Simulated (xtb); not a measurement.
xtb input (GFN1-xTB):

```bash
xtb mol.xyz --gfn 1 --sp --chrg 0 --uhf 0
```
mol.xyz:
```
4

S     -0.92221320     0.05614290     0.47181313
S      0.92278838     0.05434478    -0.47089818
H     -1.53509157    -0.87361723    -0.28708287
H      1.52588870    -0.89418562     0.27244361
```

End of the output:

```
         :::::::::::::::::::::::::::::::::::::::::::::::::::::
         ::                     SUMMARY                     ::
         :::::::::::::::::::::::::::::::::::::::::::::::::::::
         :: total energy              -8.462403306890 Eh    ::
         :: gradient norm              0.013193905240 Eh/a0 ::
         :: HOMO-LUMO gap              4.426860359859 eV    ::
         ::.................................................::
         :: SCC energy                -8.484406762706 Eh    ::
         :: -> electrostatic           0.005279028879 Eh    ::
         :: repulsion energy           0.022966170976 Eh    ::
         :: dispersion energy         -0.000962715160 Eh    ::
         :: halogen bond corr.         0.000000000000 Eh    ::
         :: add. restraining           0.000000000000 Eh    ::
         :: total charge               0.000000000000 e     ::
         :::::::::::::::::::::::::::::::::::::::::::::::::::::

           -------------------------------------------------
          |                Property Printout                |
           -------------------------------------------------

    * Orbital Energies and Occupations

         #    Occupation            Energy/Eh            Energy/eV
      -------------------------------------------------------------
         1        2.0000           -0.8752457             -23.8166
         2        2.0000           -0.8416826             -22.9033
         3        2.0000           -0.5354973             -14.5716
         4        2.0000           -0.5255375             -14.3006
         5        2.0000           -0.4865441             -13.2395
         6        2.0000           -0.4069297             -11.0731
         7        2.0000           -0.4068685             -11.0715 (HOMO)
         8                         -0.2441844              -6.6446 (LUMO)
         9                         -0.1530225              -4.1640
        10                         -0.1434872              -3.9045
        11                         -0.0747826              -2.0349
        12                         -0.0744049              -2.0247
        13                         -0.0361508              -0.9837
        14                         -0.0348648              -0.9487
        15                         -0.0346433              -0.9427
        16                         -0.0239282              -0.6511
        17                         -0.0078044              -0.2124
        18                          0.0197601               0.5377
       ...                                ...                  ...
        22                          0.4849660              13.1966
      -------------------------------------------------------------
Note: The following floating-point exceptions are signalling: IEEE_DENORMAL
normal termination of xtb
                  HL-Gap            0.1626841 Eh            4.4269 eV
             Fermi-level           -0.3255264 Eh           -8.8580 eV

  Mulliken/CM5 charges         n(s)   n(p)   n(d)
     1S    -0.12025 -0.18694   1.932  4.163  0.025
     2S    -0.12025 -0.18694   1.932  4.163  0.025
     3H     0.12025  0.18694   0.880  0.000  0.000
     4H     0.12025  0.18694   0.880  0.000  0.000

Wiberg/Mayer (AO) data.
largest (>0.10) Wiberg bond orders for each atom

 ---------------------------------------------------------------------------
     #   Z sym  total        # sym  WBO       # sym  WBO       # sym  WBO
 ---------------------------------------------------------------------------
     1  16 S    2.116 --     2 S    1.118     3 H    0.976
     2  16 S    2.116 --     1 S    1.118     4 H    0.976
     3   1 H    0.998 --     1 S    0.976
     4   1 H    0.998 --     2 S    0.976
 ---------------------------------------------------------------------------

Topologies differ in total number of bonds
Writing topology from bond orders to xtbtopo.mol

 dipole moment from electron density (au)
     X       Y       Z
  -0.0032  -0.6167  -0.0051  total (Debye):    1.568

           -------------------------------------------------
          | TOTAL ENERGY               -8.462403306890 Eh   |
          | GRADIENT NORM               0.013193905240 Eh/α |
          | HOMO-LUMO GAP               4.426860359859 eV   |
           -------------------------------------------------

------------------------------------------------------------------------
------------------------------------------------------------------------
 total:
 SCF:
```
